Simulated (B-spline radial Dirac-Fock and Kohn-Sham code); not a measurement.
# Magnetic form factor of the 5f shell of Cf

System: neutral californium in the configuration [Rn] 5f10 6d2 (not the ground configuration).

Method: Dirac-Fock densities. Computed with a radial B-spline solver. ⟨j_K⟩ is the integral of the 5f radial density with the spherical Bessel function j_K(4πsr), s = sin θ/λ.

```tsv
s (Å⁻¹)	⟨j0⟩	⟨j2⟩	⟨j4⟩	⟨j6⟩
0	1.0000	0.0000	0.0000	0.0000
0.05	0.9687	0.0124	0.0001	0.0000
0.06	0.9554	0.0176	0.0002	0.0000
0.08	0.9227	0.0302	0.0005	0.0000
0.1	0.8828	0.0451	0.0012	0.0000
0.12	0.8372	0.0617	0.0024	0.0001
0.15	0.7611	0.0881	0.0052	0.0003
0.19	0.6519	0.1228	0.0109	0.0009
0.24	0.5152	0.1604	0.0213	0.0025
0.29	0.3888	0.1876	0.0342	0.0053
0.36	0.2410	0.2066	0.0539	0.0112
0.45	0.1069	0.2023	0.0773	0.0214
0.56	0.0169	0.1690	0.0969	0.0355
0.69	-0.0195	0.1155	0.1040	0.0504
0.85	-0.0148	0.0571	0.0936	0.0619
1.06	0.0091	0.0118	0.0645	0.0633
1.31	0.0239	-0.0040	0.0308	0.0510
```

Radial moments of the shell: ⟨r²⟩ = 1.736, ⟨r⁴⟩ = 7.300, ⟨r⁶⟩ = 74.32 in powers of bohr.
